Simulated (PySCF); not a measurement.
**SMILES C#CCP(=C)(C)C, C₆H₁₁P**

Geometry:
```json
{"atom": "C1", "x (Å)": "2.884", "y (Å)": "0.934", "z (Å)": "-0.349"}
{"atom": "C2", "x (Å)": "2.011", "y (Å)": "0.171", "z (Å)": "-0.652"}
{"atom": "C3", "x (Å)": "0.932", "y (Å)": "-0.718", "z (Å)": "-0.980"}
{"atom": "P4", "x (Å)": "-0.686", "y (Å)": "-0.349", "z (Å)": "-0.027"}
{"atom": "C5", "x (Å)": "-2.200", "y (Å)": "-1.120", "z (Å)": "-0.084"}
{"atom": "C6", "x (Å)": "-0.902", "y (Å)": "1.415", "z (Å)": "-0.430"}
{"atom": "C7", "x (Å)": "-0.066", "y (Å)": "-0.386", "z (Å)": "1.686"}
{"atom": "H8", "x (Å)": "3.660", "y (Å)": "1.593", "z (Å)": "-0.096"}
{"atom": "H9", "x (Å)": "1.204", "y (Å)": "-1.754", "z (Å)": "-0.749"}
{"atom": "H10", "x (Å)": "0.692", "y (Å)": "-0.654", "z (Å)": "-2.047"}
{"atom": "H11", "x (Å)": "-2.139", "y (Å)": "-2.155", "z (Å)": "0.244"}
{"atom": "H12", "x (Å)": "-2.662", "y (Å)": "-1.041", "z (Å)": "-1.065"}
{"atom": "H13", "x (Å)": "-1.687", "y (Å)": "1.810", "z (Å)": "0.212"}
{"atom": "H14", "x (Å)": "-1.216", "y (Å)": "1.508", "z (Å)": "-1.469"}
{"atom": "H15", "x (Å)": "0.029", "y (Å)": "1.958", "z (Å)": "-0.281"}
{"atom": "H16", "x (Å)": "0.151", "y (Å)": "-1.416", "z (Å)": "1.965"}
{"atom": "H17", "x (Å)": "0.838", "y (Å)": "0.215", "z (Å)": "1.780"}
{"atom": "H18", "x (Å)": "-0.854", "y (Å)": "-0.004", "z (Å)": "2.332"}
```

Computed with GIAO KT3/pcSseg-1 magnetisability, rotational g tensor and spin-rotation constants, non-relativistic, gas phase (PySCF). Geometry: GFN2-xTB.

Q: Give the nuclear spin-rotation constants along the inertial axes (H = +C I·J) beside the isotropic shieldings.

A: Rotational constants 3.6534, 1.4054, 1.3747 GHz. A star marks the isotopologue with that one atom substituted, in its own axes.
| atom | isotope | Caa (kHz) | Cbb (kHz) | Ccc (kHz) | mean (kHz) | σ (ppm) |
| --- | --- | --- | --- | --- | --- | --- |
| P4 | 31P | 5.189 | 2.423 | 1.900 | 3.171 | 350.8 |
| H8 | 1H | -0.069 | -0.161 | -0.098 | -0.109 | 29.8 |
| H9 | 1H | -0.417 | -0.020 | -0.077 | -0.171 | 29.4 |
| H10 | 1H | -0.417 | -0.023 | -0.074 | -0.171 | 29.4 |
| H11 | 1H | -0.346 | -0.041 | -0.118 | -0.169 | 31.6 |
| H12 | 1H | -0.345 | -0.042 | -0.117 | -0.168 | 31.6 |
| H13 | 1H | -0.217 | -0.150 | -0.048 | -0.138 | 30.5 |
| H14 | 1H | -0.442 | -0.001 | -0.105 | -0.183 | 30.3 |
| H15 | 1H | -0.005 | -0.143 | -0.108 | -0.086 | 29.5 |
| H16 | 1H | -0.442 | 0.000 | -0.105 | -0.183 | 30.3 |
| H17 | 1H | -0.008 | -0.143 | -0.107 | -0.086 | 29.5 |
| H18 | 1H | -0.212 | -0.150 | -0.049 | -0.137 | 30.5 |
| C1 | 13C* | 0.523 | 0.403 | 0.321 | 0.415 | 115.9 |
| C2 | 13C* | 0.424 | 0.497 | 0.322 | 0.414 | 108.0 |
| C3 | 13C* | 0.531 | 0.265 | 0.236 | 0.344 | 151.3 |
| C5 | 13C* | 0.531 | 0.174 | 0.160 | 0.289 | 178.6 |
| C6 | 13C* | 0.496 | 0.191 | 0.198 | 0.295 | 171.1 |

For the geometry as given, no vibrational averaging.

Q: How do the rotational constants and the g tensor change when H8, H9, H10, H11, H12, H13, H14, H15, H16, H17, H18 are replaced by deuterium?

A: Constants 2.7943, 1.2188, 1.1879 GHz; g 0.0036, -0.0092, -0.0070, against 0.0047, -0.0106, -0.0082 before.

Run time: the PySCF run behind this (18 atoms in its input) took 73 s of wall time on one thread of Intel Xeon Platinum 8259CL, with a peak memory of 0.63 GiB. The host was shared, so the time is rough.
